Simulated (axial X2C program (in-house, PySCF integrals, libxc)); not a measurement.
Ω levels of HRgH from open-shell CI on d9 s0 p(π)0

Computed with an axial X2C code built on PySCF integrals: two-component X2C with atomic mean-field Coulomb and Gaunt terms, basis H dyall-v3z, Rg dyall-v3z (cores contracted in-house). Orbitals come from Hartree–Fock averaged over the configuration Rg d9 s0 p(π)0; CI then distributes these electrons over the d, s, p(π) shells of Rg.

H–Rg–H held linear, both bonds 1.646 Å (near the minimum of the configuration average).

Lowest levels of this model:

| Ω | energy (cm⁻¹) | g∥ | configuration |
| --- | --- | --- | --- |
| 5/2 | 0 | 6.00 | 100% d9 |
| 3/2 | 2677 | 3.45 | 100% d9 |
| 1/2 | 7955 | 1.04 | 100% d9 |
| 3/2 | 21575 | 2.55 | 100% d9 |
| 1/2 | 22738 | 1.00 | 100% d9 |

g∥ is the magnitude of 2⟨Lz + ge Sz⟩ for the +Ω component.

Q: From Ω and g∥ of the lowest level, whose 2⟨Lz + ge Sz⟩ is positive, find ⟨Sz⟩ and ⟨Lz⟩ (ge = 2.0023).

A: Ω = ⟨Lz⟩ + ⟨Sz⟩ = 5/2 and ⟨Lz⟩ + ge⟨Sz⟩ = 3.000, so ⟨Sz⟩ = 0.50 and ⟨Lz⟩ = 2.00.

Occupations of the active spinors in the lowest level by ω, shell by shell in order of energy: -5/2: 0.00; -3/2: 1.00 1.00 0.00; -1/2: 1.00 1.00 0.00 0.00; 1/2: 1.00 1.00 0.00 0.00; 3/2: 1.00 1.00 0.00; 5/2: 1.00. The leading determinant has weight 1.00 among 1119.

This point took 6.2 s on 1 thread of Arm Neoverse N1 (shared host).

Dynamic correlation is missing, so gaps between terms are too wide and other configurations may lie lower; the lowest level listed is that of this model, not necessarily the ground state. For d shells the ligand-field splittings (σ, π, δ) and their order can be off by a thousand cm⁻¹ or more. At most 4 roots were kept for each Ω > 0 (twice that for Ω = 0) within 3.2 eV of the lowest, so higher up levels can be missing between those listed; levels with Ω > 0 are doubly degenerate and listed once, Ω = 0 levels singly. Some active spinors are only partly of the character that their shell is named for, so the shell names and counts are nominal. States that fill the shells left empty in the average are placed too high. The molecule was held linear; bending was not examined.
